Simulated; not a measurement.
The first iterations of a band of CH5BO3 + ClH (12 atoms, charge 0, multiplicity 1).

These are results of RKS BHLYP-D4/def2-SVP, not measurements.

```
movable images  : 7
climbing image  : yes
spring          : 5.0 eV/Å²
optimiser       : quadratic models (default)
start path      : through a guess of the saddle point
force threshold : 0.05 eV/Å
iteration limit : 52
end points      : relaxed
```

Initial state:

```xyz
12
Properties=species:S:1:pos:R:3
B -0.820 0.732 0.146
O 0.249 -0.140 0.048
C 0.305 -1.175 -0.892
O -0.788 1.694 1.080
O -1.896 0.650 -0.667
H 1.578 0.202 1.226
Cl 2.246 0.766 2.187
H -0.540 -1.864 -0.783
H 1.223 -1.740 -0.729
H 0.323 -0.787 -1.916
H 0.001 1.700 1.620
H -1.881 -0.041 -1.320
```

Final state:

```xyz
12
Properties=species:S:1:pos:R:3
B -0.647 1.239 0.528
O 1.065 -0.498 0.051
C 0.407 -1.552 -0.596
O -1.184 0.444 1.465
O -1.179 1.258 -0.707
H 1.817 -0.214 -0.463
Cl 0.597 2.468 0.970
H -0.464 -1.804 0.010
H 1.042 -2.441 -0.681
H 0.050 -1.269 -1.593
H -0.700 0.442 2.286
H -0.805 1.928 -1.271
```

| iteration | highest image above the first end (eV) | largest band force component (eV/Å) |
| --- | --- | --- |
| 1 | 2.164 | 5.813 |
| 2 | 1.406 | 2.791 |
| 3 | 1.388 | 5.563 |
| 4 | 1.299 | 0.954 |
| 5 | 1.218 | 1.157 |
| 6 | 1.188 | 0.376 |

Problem. Does the band converge within its limit, and where does its top end?

Solution. The run converged. It ended after 19 iterations with the highest image 1.092 eV above the first end. A vibrational analysis at the climbing image gives one clearly imaginary mode, 341i cm⁻¹: a first-order saddle point. The orbitals stay closed-shell, which can raise the energy where a bond breaks towards radicals; this wasn't checked here.

Run time: 7.4 min on 2 threads of Arm Neoverse V2, on a shared host, peak memory 0.28 GiB.
